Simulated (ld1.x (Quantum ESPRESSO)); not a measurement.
Pseudopotential generation for At (Z = 85): ultrasoft, PBEsol, scalar-relativistic.

```
Element                 : At (Z = 85)
Generator               : ld1.x (Quantum ESPRESSO) 7.5
Type                    : ultrasoft
Functional              : PBEsol
Relativity              : scalar-relativistic
Frozen core             : [Xe] 4f14
Valence charge          : 17
Reference configuration : 5d10 6s2 6p4.5 (charge +0.5)
Partial waves           : 6s (bound): rcut 1.55, rcutus 1.70 bohr; 6s channel at -0.75 Ry: rcut 1.55, rcutus 1.70 bohr; 6p (bound): rcut 1.65, rcutus 1.95 bohr; 6p channel at -0.15 Ry: rcut 1.65, rcutus 1.95 bohr; 5d (bound): rcut 0.95, rcutus 1.25 bohr; 5d channel at -2.7 Ry: rcut 0.95, rcutus 1.25 bohr
Local potential         : all-electron potential smoothed inside 1.10 bohr (lloc = -1)
Core correction         : Bessel-smoothed model core inside 1.30 bohr
Augmentation charge     : PSQ, inside the norm-conserving radii
```

What the tests gave:

* Cutoffs needed: 80 Ry and 160 Ry (the cutoffs (Ry, on a coarse ladder) from which the occupation-weighted sum of valence levels, in a spherical-Bessel basis at the reference potential, stays within 10 and 1 mRy of its value at 400 Ry)
* Ghost test: ghost states, extra bound levels that the all-electron valence spectrum of the same l lacks: s at -460.0 eV, p at -166.1 eV; a true bound ghost makes a file unfit for plane-wave use (spherical-Bessel basis up to 400 Ry, 20 bohr box)
* Largest excitation error: -80 meV (all-electron minus pseudo) for 5d10 6s2 6p2, out of 7 test configurations
* Lowest eigenvalue of the overlap operator: 0.41 (s channel)
* Density cutoff estimated by the generator: 424 Ry

Generation and tests took about 2.6 s on one core of a shared server CPU.
